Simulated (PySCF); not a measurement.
C₅H₉O₂S (doublet state).
Numbering: `[CH3:1][CH2:2][C:3]([CH:4]=[O:5])[S@@:6]([CH3:7])=[O:8]` (hydrogens: H9, H10, H11 on C1; H12, H13 on C2; H14 on C4; H15, H16, H17 on C7)

Geometry (GFN2-xTB, Å), atoms numbered from 1 in this order:
```
atom  x, y, z in Å
C1    -1.6673   -1.2473    0.0429
C2    -1.0747    0.0244   -0.5577
C3    -0.1769    0.7534    0.3683
C4    -0.0588    2.1676    0.3261
O5    -0.6276    2.8797   -0.4922
S6     0.6742   -0.1515    1.6361
C7     2.0160   -0.8125    0.5225
O8     1.3288    0.8213    2.5018
H9    -0.9000   -1.9911    0.2417
H10   -2.1769   -1.0211    0.9760
H11   -2.3895   -1.6773   -0.6465
H12   -0.5195   -0.2359   -1.4690
H13   -1.8655    0.7131   -0.8730
H14    0.6373    2.5904    1.0684
H15    1.5631   -1.4222   -0.2488
H16    2.6767   -1.4066    1.1446
H17    2.5536    0.0277    0.0983
```

The hyperfine couplings belong to this conformer and change with its torsions.

The calculation used UKS B3LYP, pcH-1 on C H O S, non-relativistic, mean-field spin-orbit, GIAO in PySCF. Geometry: GFN2-xTB, one conformer, isolated molecule. The geometry wasn't refined by DFT: couplings that depend on bond lengths, twists or pyramidal angles can differ widely from those at the functional's own minimum. The SCF solution wasn't tested for stability.

Principal values of hyperfine tensors in MHz (contact, dipolar and spin–orbit terms together), for some of the nuclei:

```
atom  isotope       A1      A2      A3
 H12       1H    97.04   98.02  107.70
  C7      13C    56.63   57.06   77.14
  C3      13C     6.26    7.30  173.45
  C4      13C   -47.41  -30.78  -24.91
 H13       1H    21.21   24.49   31.71
  S6      33S    18.63   22.67   35.95
  O5      17O  -117.70   24.90   28.77
  C1      13C     7.27    7.79   12.74
```

Give the isotropic coupling of each nucleus in MHz and in mT (g = 2.0052), and the anisotropic part.

a_iso is a third of the trace, T = A − a_iso, and a(mT) = a(MHz)/(g × 13.996). The tensors hold a spin–orbit part: the run splits a_iso into a_FC + a_SO, and T includes its anisotropic share.

```tsv
atom	a_iso (MHz)	a_FC	a_SO	a_iso (mT)	T1	T2	T3
H12	100.92	100.92	0.00	3.596	-3.88	-2.90	6.78
C7	63.61	63.63	-0.02	2.267	-6.98	-6.55	13.53
C3	62.34	62.41	-0.07	2.221	-56.07	-55.04	111.11
C4	-34.37	-34.46	0.09	-1.224	-13.05	3.59	9.46
H13	25.80	25.81	-0.01	0.919	-4.59	-1.31	5.91
S6	25.75	25.79	-0.04	0.918	-7.12	-3.08	10.20
O5	-21.34	-20.62	-0.72	-0.761	-96.35	46.25	50.11
C1	9.27	9.27	0.00	0.330	-2.00	-1.48	3.48
```

What spin density at the nucleus of S6 lies behind its contact coupling (g_N = 0.42921)?

a_FC = (2μ0/3) gₑ μB g_N μN ρ(0)/(2S·h) = 800.24 MHz × g_N × ρ(0)/(2S), with ρ in bohr⁻³. With a_FC = 25.79 MHz and 2S = 1, ρ(0) = 0.07508 bohr⁻³.

C2 (13C, g_N = 1.40482) isn't in the table. Its spin density at the nucleus is -0.01839 bohr⁻³. What is its contact coupling?

By the same relation, a_FC = -20.7 MHz. Its full tensor has the principal values -22.71, -20.38, -18.92 MHz.

Which nucleus of the table has the largest anisotropic coupling, and what is its form?

C3: -56.1, -55.0, 111.1 MHz (the dipolar term alone has -56.2, -54.9, 111.0), axial, in the ratio −1:−1:+2, the form that spin in one p orbital centred on that nucleus gives.

What first-order splitting does H12 cause when the field lies along A1, A2 or A3 of its tensor (g taken as isotropic, no quadrupole term)?

2 lines (I = 1/2), spaced by |A_i|/(g × 13.996): 3.46, 3.49, 3.84 mT along the axes of A1, A2 and A3.

Run time: the PySCF run behind this (17 atoms in its input) took 2.3 min on one thread of Arm Neoverse V2, with a peak memory of 1.1 GiB. The host was shared with other jobs.
